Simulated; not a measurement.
Values are calculated unless marked as measured or tabulated.
Species: Np. Configuration: [Rn] 5f3.5 6d1.5 7s2 (fractional occupations, a model configuration). Code: a radial shooting solver on a logarithmic mesh with Libxc functionals. Model: Dirac Kohn-Sham, PBE, spin-unpolarised, spherical densities, finite nucleus; open shells are shared between the two j in proportion to 2j + 1; Fermi nuclear charge, rms radius 5.7436 fm.

Normalised radial functions P(r) = r R(r) (large component), r in bohr:

r	6p3/2	5f7/2	6d3/2
0.0005377	0.0004	0.0000	0.0000
0.0007405	0.0007	0.0000	0.0000
0.00102	0.0013	0.0000	0.0000
0.001404	0.0023	0.0000	0.0000
0.001934	0.0042	0.0000	0.0001
0.002663	0.0073	0.0000	0.0002
0.003668	0.0127	0.0000	0.0004
0.005051	0.0217	0.0000	0.0008
0.006956	0.0362	0.0000	0.0016
0.009579	0.0580	0.0001	0.0034
0.01319	0.0882	0.0003	0.0072
0.01817	0.1242	0.0010	0.0147
0.02502	0.1550	0.0030	0.0287
0.03445	0.1577	0.0086	0.0524
0.04744	0.1007	0.0234	0.0862
0.06534	-0.0295	0.0581	0.1204
0.08926	-0.1765	0.1261	0.1282
0.1229	-0.2111	0.2410	0.0727
0.1693	-0.0167	0.3777	-0.0545
0.2331	0.2633	0.4486	-0.1718
0.321	0.2464	0.3277	-0.1372
0.4421	-0.1693	-0.0346	0.0786
0.6088	-0.4654	-0.5097	0.2742
0.8384	-0.1315	-0.8457	0.1975
1.155	0.5436	-0.8856	-0.1438
1.59	0.8760	-0.6939	-0.4917
2.19	0.6822	-0.4290	-0.6298
3.016	0.3177	-0.2153	-0.5522
4.153	0.0891	-0.0886	-0.3734
5.719	0.0134	-0.0280	-0.1909
7.876	0.0009	-0.0062	-0.0706
10.85	0.0000	-0.0008	-0.0169

6p3/2: eigenvalue -22.663 eV, 4 radial nodes at r = 0.0614, 0.172, 0.395, 0.894 bohr, <r> = 1.84 bohr, 90 % of the charge inside 2.65 bohr. 5f7/2: eigenvalue -5.281 eV, 1 radial node at r = 0.431 bohr, <r> = 1.39 bohr, 90 % of the charge inside 2.26 bohr. 6d3/2: eigenvalue -3.034 eV, 3 radial nodes at r = 0.150, 0.400, 1.02 bohr, <r> = 2.98 bohr, 90 % of the charge inside 4.70 bohr.

Run time: the run behind this took 0.16 s of wall time on one thread (processor not recorded).
